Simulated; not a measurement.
Total energies of ScCl porphine (C₂₀H₁₂ClN₄Sc) from the program at BLYP-D4/def2-TZVP, gas phase (1 Eh = 27.2114 eV = 2625.5 kJ/mol). The reference geometry is relaxed at PBE-D4/def2-SVP.

```
atom   x (Å)   y (Å)   z (Å)
  C1   3.667   0.335   2.271
  C2   2.784   0.814   3.210
  C3   1.461   0.729   2.625
  C4   0.273   1.157   3.242
  C5  -1.014   1.163   2.678
  C6  -2.204   1.688   3.318
  C7  -3.236   1.544   2.421
  C8  -2.678   0.931   1.233
  C9  -3.391   0.645   0.056
 C10  -2.870   0.125  -1.141
 C11  -3.624  -0.079  -2.361
 C12  -2.741  -0.558  -3.301
 C13  -1.447  -0.646  -2.654
 C14  -0.256  -1.055  -3.278
 C15   1.029  -1.079  -2.708
 C16   2.247  -1.430  -3.409
 C17   3.279  -1.286  -2.512
 C18   2.692  -0.847  -1.262
 C19   3.408  -0.543  -0.092
 C20   2.884  -0.042   1.112
 N21   1.548   0.199   1.354
 N22   1.324  -0.737  -1.405
 N23  -1.554  -0.233  -1.342
 N24  -1.330   0.703   1.417
 H25   4.758   0.253   2.346
 H26   3.005   1.204   4.211
 H27   0.366   1.559   4.261
 H28  -2.236   2.123   4.325
 H29  -4.286   1.837   2.543
 H30  -4.465   0.885   0.062
 H31  -4.694   0.131  -2.482
 H32  -2.940  -0.820  -4.347
 H33  -0.332  -1.356  -4.333
 H34   2.301  -1.736  -4.461
 H35   4.351  -1.450  -2.680
 H36   4.499  -0.681  -0.134
Sc37  -0.109  -0.653   0.230
Cl38  -0.469  -2.796   0.987
```

| state | geometry | energy (Eh) |
| --- | --- | --- |
| charge 0 singlet | reference | -2209.70691 |
| charge 1 doublet | reference | -2209.45220 |
| charge -1 doublet | reference | -2209.76239 |
| free C atom (triplet) | – | -37.84656 |
| free N atom (quartet) | – | -54.58940 |
| free H atom (doublet) | – | -0.49755 |
| free Sc atom (doublet) | – | -760.62577 |
| free Cl atom (doublet) | – | -460.15031 |

Single mean-field runs in def2-TZVP are fitted with def2-universal-jkfit.

**Question.** Work out the vertical ionisation energy to the doublet.

**Answer.** E(charge 1 doublet) − E(charge 0 singlet) = -2209.45220 − (-2209.70691) = 0.25471 Eh = 6.93 eV. For comparison, −ε of the highest occupied level is 5.09 eV at this level, 1.84 eV less.

**Question.** Work out the vertical electron affinity, to the doublet.

**Answer.** E(charge 0 singlet) − E(charge -1 doublet) = -2209.70691 − (-2209.76239) = 0.05548 Eh = 1.51 eV. The basis lacks diffuse functions, which makes affinities too small.

**Question.** Give the fundamental gap IE − EA, the Mulliken electronegativity (IE + EA)/2 and the hardness (IE − EA)/2.

**Answer.** From the values in Eh: IE − EA = 0.25471 − 0.05548 = 0.19923 Eh = 5.42 eV; (IE + EA)/2 = 4.22 eV; (IE − EA)/2 = 2.71 eV. The HOMO–LUMO gap of the same run is 2.01 eV, 3.41 eV smaller than the fundamental gap.

**Question.** What is the binding energy per atom against free atoms?

**Answer.** Atoms: 20 × (-37.84656) + 4 × (-54.58940) + 12 × (-0.49755) + 1 × (-760.62577) + 1 × (-460.15031) = -2202.03548 Eh. Binding: -2202.03548 − (-2209.70691) = 7.67143 Eh = 208.75 eV, or 5.49 eV for each of 38 atoms (no zero-point energy, no counterpoise term).

The restricted singlet is unstable towards broken spin symmetry in Hartree–Fock (as tested in another run); at BLYP-D4/def2-TZVP this wasn't settled. At BLYP-D4/def2-TZVP the gap within one spin of the charge 1 doublet nearly closes, so an electron or hole may be smeared out by delocalisation error. At BLYP-D4/def2-TZVP the gap within one spin of the charge -1 doublet nearly closes, so an electron or hole may be smeared out by delocalisation error. At BLYP-D4/def2-TZVP the highest occupied level of the charge -1 doublet lies above zero (up to 0.29 eV). By energy differences its removal costs 1.51 eV (vertical, to the charge 0 singlet, at BLYP-D4/def2-TZVP); self-interaction error and the lack of diffuse functions both raise the level.

Time and hardware: 3 timed runs behind this (BLYP-D4/def2-TZVP single point; inputs of 38 atoms) needed 8.1 to 11 s of wall time each, on one NVIDIA H100 GPU, with 2 threads of AMD EPYC 7R13. Launch command: `dft run in.yaml --threads 2 --pin off --events-out ev --progress --plain --max-ram 22528MiB --backend cuda --devices 0, --max-vram 18GiB`. The hosts and some GPUs were shared with other jobs. The program was a development build.
